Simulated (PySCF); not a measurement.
Positional isomers: styrene trifluoromethyl. All species are isolated molecules in the gas phase. One relaxed conformer stands for each flexible species; it need not be the lowest. Strings in code marks are SMILES.

The numbers are results of ωB97X-D3(BJ)/def2-TZVP // PBE0-D3(BJ)/def2-SVP in PySCF, not measurements. All candidates: neutral, multiplicity 1. Excitations are Tamm–Dancoff values on a coarser integration grid. The basis has no diffuse functions, so Rydberg states are missing or too high.

| Item | Value |
|---|---|
| HOMO | -9.17 eV |
| HOMO–LUMO gap | 9.71 eV |
| T1 excitation (TDA) | 3.48 eV |

Identify which member has these values.
(A) `C=Cc1ccc(C(F)(F)F)cc1` (C–C–C–C torsion 179°)
(B) `FC(F)(F)/C=C/c1ccccc1` (C–C–C–C torsion 180°)
(C) `C=Cc1ccccc1C(F)(F)F` (C–C–C–C torsion 27°)

C, `C=Cc1ccccc1C(F)(F)F` (C–C–C–C torsion 27°). The others give `C=Cc1ccc(C(F)(F)F)cc1` (C–C–C–C torsion 179°): -9.16 eV, 9.48 eV, 3.32 eV; `FC(F)(F)/C=C/c1ccccc1` (C–C–C–C torsion 180°): -9.22 eV, 9.49 eV, 3.33 eV
